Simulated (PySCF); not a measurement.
## Computed properties of Ga(H)(OH)2(SH2) (GaH5O2S), SMILES S.[OH][GaH][OH] (of its parts, which are bonded in the computed structure), neutral, multiplicity 1

Ga(H)(OH)2(SH2) (GaH₅O₂S), SMILES S.[OH][GaH][OH] (of its parts, which are bonded in the computed structure), neutral, multiplicity 1. Geometry: B3LYP-D3(BJ)/def2-SVP. The structure was generated by enumeration; whether it is a known compound was not checked. The values are those of a single conformer. All values are computed for the isolated molecule unless a solvent is named; none is compared with measurement here.

**Structure.** All 21 harmonic modes at B3LYP-D3(BJ)/def2-SVP (PySCF) are real, so it is a minimum. With heavy atoms numbered as in [GaH:1]([OH:3])[OH:5].[SH2:7], the Ga–O bonds are Ga1–O3 at 1.809 Å and Ga1–O5 at 1.815 Å. The dative Ga1–S7 contact that holds the H₂S is much longer.

**Vibrations.** The strongest infrared lines (harmonic, unscaled, degenerate partners summed) lie at 538 cm⁻¹ (143 km/mol, H 95 %), 2008 cm⁻¹ (133 km/mol, H 99 %), 828 cm⁻¹ (119 km/mol, H 90 %, O 9 %). The softest mode is at 65 cm⁻¹ and the zero-point energy is 32.0 kcal/mol.

**Electronic structure.** CAM-B3LYP/def2-TZVP (PySCF) places the frontier levels at -9.33 and 1.05 eV, a gap of 10.38 eV, and gives a dipole moment of 1.82 D and a mean polarisability of 55.7 bohr³. PBE/def2-TZVP (PySCF) at the same geometry gives -6.47 and -0.99 eV, so its gap is 4.90 eV narrower. An orbital gap is neither the optical nor the fundamental gap.

**Excitations.** TDDFT-ωB97X/def2-SVPD (PySCF) has S1 at 6.65 eV (186 nm, f = 0.003, weak); the most intense of the 10 singlets computed lies at 7.75 eV (f = 0.25). T1 (TDA) is at 6.27 eV. TDDFT-PBE/def2-SVPD (PySCF) puts S1 at 5.66 eV. No vertical singlet excitation falls in the visible range (under 3.1 eV).

**NMR.** GIAO shifts at PBE0/pcSseg-1 (PySCF) (non-relativistic, atoms alike by connectivity averaged): ¹H from 1.9 to 5.4 ppm against TMS.
